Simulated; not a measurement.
No XVII, 86 electrons, occupied as [Hg] 5f6 (the NIST ground configuration).

Calculated with a radial shooting solver on a logarithmic mesh with Libxc functionals: scalar-relativistic Kohn-Sham, XLYP, spin-unpolarised, spherical densities, point nucleus.

Energy parts (hartree):
| part | energy |
|---|---|
| total | -36516.5601 |
| kinetic | 45475.8414 |
| electron-nucleus | -93745.0184 |
| Hartree | 12314.5629 |
| exchange-correlation | -561.9461 |

Orbitals (lengths in bohr, moments of r in powers of bohr; r(90%) holds 90 % of the orbital's charge):
orbital  occ.  eigenvalue (hartree)  r(90%)       <r^4>      <r>
1s          2             -5542.786  0.0217   1.093e-07  0.01157
2s          2             -1089.642  0.0763  0.00001417  0.04856
2p          6             -866.8469  0.0770  0.00001473  0.04691
3s          2             -292.7092   0.185   0.0004994   0.1258
3p          6             -232.3719   0.199   0.0006583   0.1328
3d         10             -188.8759   0.188   0.0005173   0.1216
4s          2             -87.52674   0.385    0.009578   0.2696
4p          6             -67.92336   0.426     0.01424   0.2956
4d         10             -51.33683   0.450     0.01737   0.3051
4f         14             -34.80744   0.449     0.01706   0.2936
5s          2             -29.20506   0.759      0.1467   0.5400
5p          6             -22.77010   0.862      0.2433   0.6104
5d         10             -16.85314   0.983      0.4046   0.6858
5f          6             -11.16554    1.19      0.8456   0.8072
6s          2             -12.59584    1.44       1.917    1.038
6p          0             -10.45837    1.64       3.258    1.185
7s          0              -7.21981    2.39       15.07    1.755

The highest occupied level is 5f at -303.83 eV. Summed over all electrons, <r^2> = 18.89 bohr^2, which gives a Langevin (diamagnetic) susceptibility term of -15 x 10^-6 cm^3/mol. For comparison, the ionisation energy in NIST's Atomic Spectra Database is 341 eV (theoretical). In exact Kohn-Sham theory the highest level is minus the ionisation energy, but local and semilocal functionals leave it too shallow, through self-interaction and a potential that decays too fast; potentials with the right tail come closer.

Beside tabulated values, note that spin-unpolarised runs miss the spin-polarisation part of the exchange energy of open shells, and scalar-relativistic runs lack spin-orbit coupling.

Time and hardware: the run behind this needed 0.24 s of wall time on one thread (processor not recorded).
